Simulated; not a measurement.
Input (B3LYP-D3(BJ)/def2-TZVP):

Input:
```yaml
crystal:
  periodic: [false, false, false]
  atoms:
    - {symbol: N, position_ang: [0.02951788, 0.02043221, -0.97121722]}
    - {symbol: N, position_ang: [-0.01179105, -0.01410368, 0.96605572]}
basis:
  gaussian:
    orbitals: def2-TZVP
hamiltonian:
  xc: b3lyp
  dispersion: d3bj
relax: {f_tol: 0.002, max_steps: 150}
```

Output:

```
Functional definition: B3LYP
integrals: 0.01 GiB planned
310 factors; their error is unknown
mean field: 0.10 GiB planned
mean field evaluation 1: about -2970.0866 eV, gradient 7.5e0 eV
mean field evaluation 2: about -2970.1401 eV, gradient 5.6e0 eV
mean field evaluation 4: about -2970.2064 eV, gradient 1.3e-1 eV
mean field evaluation 8: about -2970.2122 eV, gradient 1.3e-1 eV
mean field -2970.21225001 eV, -109.1532869057 hartree, gradient 2.7e-5 eV, S^2 0.000000; 0 other end points of the search recorded, 0 dependent functions left out
the calculation of the forces begins
reference -2970.21240633 eV, -109.1532926505 hartree; 7, 7 occupied and 55, 55 virtual orbitals, 310 factors
relax step   1: F+E_penalty+E_count = -2970.23409836 eV  Δ(F+E_penalty+E_count) = +0.000e0 eV  max|allowed force component| = 1.059e1 eV/Å  Δτ_max = 0.0000 Å  (27 SCF iters, accepted)
these checks for a lower state are left out or cut short: starts, cluster_reference, orbital_swaps, neighbouring_geometries, increment
integrals: 0.01 GiB planned
310 factors; their error is unknown
mean field: 0.10 GiB planned
mean field evaluation 16: about -2975.3968 eV, gradient 4.8e-1 eV
mean field -2975.40419129 eV, -109.3440872285 hartree, gradient 1.1e-5 eV, S^2 0.000000; 0 other end points of the search recorded, 0 dependent functions left out
the calculation of the forces begins
reference -2975.40435049 eV, -109.3440930790 hartree; 7, 7 occupied and 55, 55 virtual orbitals, 310 factors
relax step   2: F+E_penalty+E_count = -2975.42458227 eV  Δ(F+E_penalty+E_count) = -5.190e0 eV  max|allowed force component| = 1.599e1 eV/Å  Δτ_max = 0.1950 Å  (32 SCF iters, accepted)
these checks for a lower state are left out or cut short: starts, cluster_reference, orbital_swaps, neighbouring_geometries, increment
integrals: 0.01 GiB planned
310 factors; their error is unknown
mean field: 0.10 GiB planned
mean field evaluation 32: about -2981.3418 eV, gradient 5.0e-6 eV
mean field -2981.34181385 eV, -109.5622908328 hartree, gradient 5.0e-6 eV, S^2 0.000000; 0 other end points of the search recorded, 0 dependent functions left out
the calculation of the forces begins
reference -2981.34197522 eV, -109.5622967633 hartree; 7, 7 occupied and 55, 55 virtual orbitals, 310 factors
relax step   3: F+E_penalty+E_count = -2981.36228679 eV  Δ(F+E_penalty+E_count) = -5.938e0 eV  max|allowed force component| = 8.202e0 eV/Å  Δτ_max = 0.1950 Å  (29 SCF iters, accepted)
these checks for a lower state are left out or cut short: starts, cluster_reference, orbital_swaps, neighbouring_geometries, increment
integrals: 0.01 GiB planned
310 factors; their error is unknown
mean field: 0.10 GiB planned
mean field -2976.93756399 eV, -109.4004376358 hartree, gradient 1.8e-5 eV, S^2 0.000000; 0 other end points of the search recorded, 0 dependent functions left out
the calculation of the forces begins
reference -2976.93772041 eV, -109.4004433842 hartree; 7, 7 occupied and 55, 55 virtual orbitals, 310 factors
relax step   4: F+E_penalty+E_count = -2976.95805236 eV  Δ(F+E_penalty+E_count) = +4.404e0 eV  max|allowed force component| = 6.136e1 eV/Å  Δτ_max = 0.1301 Å  (29 SCF iters, rejected (line search))
these checks for a lower state are left out or cut short: starts, cluster_reference, orbital_swaps, neighbouring_geometries, increment
integrals: 0.01 GiB planned
310 factors; their error is unknown
mean field: 0.10 GiB planned
mean field -2981.57754420 eV, -109.5709537634 hartree, gradient 4.7e-6 eV, S^2 0.000000; 0 other end points of the search recorded, 0 dependent functions left out
the calculation of the forces begins
reference -2981.57770516 eV, -109.5709596786 hartree; 7, 7 occupied and 55, 55 virtual orbitals, 310 factors
relax step   5: F+E_penalty+E_count = -2981.59802075 eV  Δ(F+E_penalty+E_count) = -2.357e-1 eV  max|allowed force component| = 4.103e0 eV/Å  Δτ_max = 0.0188 Å  (27 SCF iters, accepted)
these checks for a lower state are left out or cut short: starts, cluster_reference, orbital_swaps, neighbouring_geometries, increment
integrals: 0.01 GiB planned
310 factors; their error is unknown
mean field: 0.10 GiB planned
mean field -2981.63930771 eV, -109.5732235308 hartree, gradient 2.4e-5 eV, S^2 0.000000; 0 other end points of the search recorded, 0 dependent functions left out
the calculation of the forces begins
reference -2981.63946821 eV, -109.5732294290 hartree; 7, 7 occupied and 55, 55 virtual orbitals, 310 factors
relax step   6: F+E_penalty+E_count = -2981.65978692 eV  Δ(F+E_penalty+E_count) = -6.177e-2 eV  max|allowed force component| = 4.960e-1 eV/Å  Δτ_max = 0.0163 Å  (26 SCF iters, accepted)
these checks for a lower state are left out or cut short: starts, cluster_reference, orbital_swaps, neighbouring_geometries, increment
integrals: 0.01 GiB planned
310 factors; their error is unknown
mean field: 0.10 GiB planned
mean field evaluation 64: about -2981.6401 eV, gradient 4.0e-6 eV
mean field -2981.64009081 eV, -109.5732523091 hartree, gradient 4.0e-6 eV, S^2 0.000000; 0 other end points of the search recorded, 0 dependent functions left out
the calculation of the forces begins
reference -2981.64025136 eV, -109.5732582092 hartree; 7, 7 occupied and 55, 55 virtual orbitals, 310 factors
relax step   7: F+E_penalty+E_count = -2981.66056978 eV  Δ(F+E_penalty+E_count) = -7.829e-4 eV  max|allowed force component| = 3.189e-3 eV/Å  Δτ_max = 0.0016 Å  (28 SCF iters, accepted)
these checks for a lower state are left out or cut short: starts, cluster_reference, orbital_swaps, neighbouring_geometries, increment
integrals: 0.01 GiB planned
310 factors; their error is unknown
mean field: 0.10 GiB planned
mean field -2981.64009085 eV, -109.5732523103 hartree, gradient 4.0e-6 eV, S^2 0.000000; 0 other end points of the search recorded, 0 dependent functions left out
the calculation of the forces begins
reference -2981.64025139 eV, -109.5732582104 hartree; 7, 7 occupied and 55, 55 virtual orbitals, 310 factors
relax step   8: F+E_penalty+E_count = -2981.66056981 eV  Δ(F+E_penalty+E_count) = -3.109e-8 eV  max|allowed force component| = 7.424e-4 eV/Å  Δτ_max = 0.0000 Å  (28 SCF iters, accepted)
integrals: 0.01 GiB planned
310 factors; their error is unknown
mean field: 0.10 GiB planned
mean field -2981.64009085 eV, -109.5732523103 hartree, gradient 4.0e-6 eV, S^2 0.000000; 1 other end points of the search recorded, 0 dependent functions left out
the calculation of the forces begins
reference -2981.64025139 eV, -109.5732582104 hartree; 7, 7 occupied and 55, 55 virtual orbitals, 310 factors
Total energy: -2981.66073036 eV, -109.5740107985 hartree
Atom 0 at     0.020490     0.012884    -0.547821 Å, force    -0.000016    -0.000013     0.000742 eV/Å
Atom 1 at    -0.002763    -0.006556     0.542660 Å, force     0.000016     0.000013    -0.000742 eV/Å
Dipole moment:     0.000000     0.000000    -0.000000 e Å
```
